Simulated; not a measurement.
Isolated molecules relaxed with PBE0-D4/def2-TZVP; ΔE leaves out vibrations. CBS: MP2 limit from def2 TZ/QZ plus the TZ coupled-cluster correction, frozen cores. DFT in def2-TZVPP. For Ga outer-core shells are correlated without core-valence functions, which leaves a few kJ/mol of doubt a bond. Scalar relativity is left out up to krypton. Each species was taken in one conformer, which may not be the lowest.

Consider the substitution at a C–Ga bond: `C=[CH][GaH][Cl]` + `CB(O)S` → `C=COB(C)S` + `[Cl][GaH2]`.

```csv
level,ΔE (kcal/mol)
PBE,14.0
MP2/def2-TZVPP,18.1
SCS-MP2/def2-TZVPP,17.1
CCSD/CBS(def2),17.5
```

(1) What does CCSD(T)/CBS give? (Best estimate.)

Largest T1 diagnostic among the species: 0.013.

Answers

(1) The program gave: +17.5 kcal/mol. The listed levels differ from it by -3.5, 0.6, -0.4, 0.0 kcal/mol.

In def2-TZVPP, CCSD(T) changes the Hartree–Fock value by +2.0 kcal/mol (the triples alone add +0.0 kcal/mol) and MP2 changes it by +3.5 kcal/mol.

CCSD(T)/CBS has its own doubt, a few kJ/mol and more with outer-core shells, so smaller differences from it don't rank the levels.

Wall-clock times of runs on species here (4 to 13 atoms): PBE0-D4/def2-TZVPP single point (4 runs), 0.6 to 4.9 s each; PBE0-D4/def2-TZVP vibrational analysis (3 runs), 6 s to 4.6 min each. They ran on 2 to 4 threads of Arm Neoverse V2 or Intel Xeon Platinum 8375C (where recorded). Some hosts were shared, and the program was a development build.
